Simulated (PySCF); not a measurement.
PySCF 2.14 output of an unrestricted MN15 calculation on a single atom or ion in aug-cc-pwCVTZ-DK3 (11s10p8d5f1g, 125 functions), with the spin-free X2C one-electron Hamiltonian (Gaussian nucleus):

```
SCF conv_tol = 1e-09
number electrons alpha = 44  beta = 41
    H. S. Yu, X. He, S. L. Li, and D. G. Truhlar.,  Chem. Sci. 7, 5032-5051 (2016)
    H. S. Yu, X. He, S. L. Li, and D. G. Truhlar.,  Chem. Sci. 7, 5032-5051 (2016)
cycle= 1 E= -22885.8987154187  delta_E= -0.108  |g|= 0.549  |ddm|= 7.46
cycle= 2 E= -22885.9037812419  delta_E= -0.00507  |g|= 0.372  |ddm|= 1.33
cycle= 3 E= -22885.910183729  delta_E= -0.0064  |g|= 0.0379  |ddm|= 0.393
cycle= 4 E= -22885.9103888794  delta_E= -0.000205  |g|= 0.00293  |ddm|= 0.225
cycle= 5 E= -22885.9104091004  delta_E= -2.02e-05  |g|= 0.00105  |ddm|= 0.129
cycle= 6 E= -22885.910417604  delta_E= -8.5e-06  |g|= 0.000381  |ddm|= 0.0879
cycle= 7 E= -22885.9104187768  delta_E= -1.17e-06  |g|= 9.88e-05  |ddm|= 0.0169
cycle= 8 E= -22885.9104188373  delta_E= -6.05e-08  |g|= 1.14e-05  |ddm|= 0.00338
cycle= 9 E= -22885.9104188375  delta_E= -2.44e-10  |g|= 2.1e-06  |ddm|= 0.000258
converged SCF energy = -22885.9104188375  <S^2> = 3.7558315  2S+1 = 4.0029147
```

The run itself started from symmetry-adapted Hartree-Fock orbitals and held the occupation by maximum overlap, on a logarithmic radial grid, so the iterations belong to that start.

Q: Which element, charge and spin multiplicity is this?

A: At (astatine, neutral), multiplicity 4; the state was [Xe] 4f14 5d10 6s1 6p5 7s1, high-spin 4P determinant (an excited configuration).

Spin-orbit coupling, absent here, splits the open shell strongly. The outer electron is Rydberg-like, and this basis confines it to a smaller radius and binds it less than a complete one would.
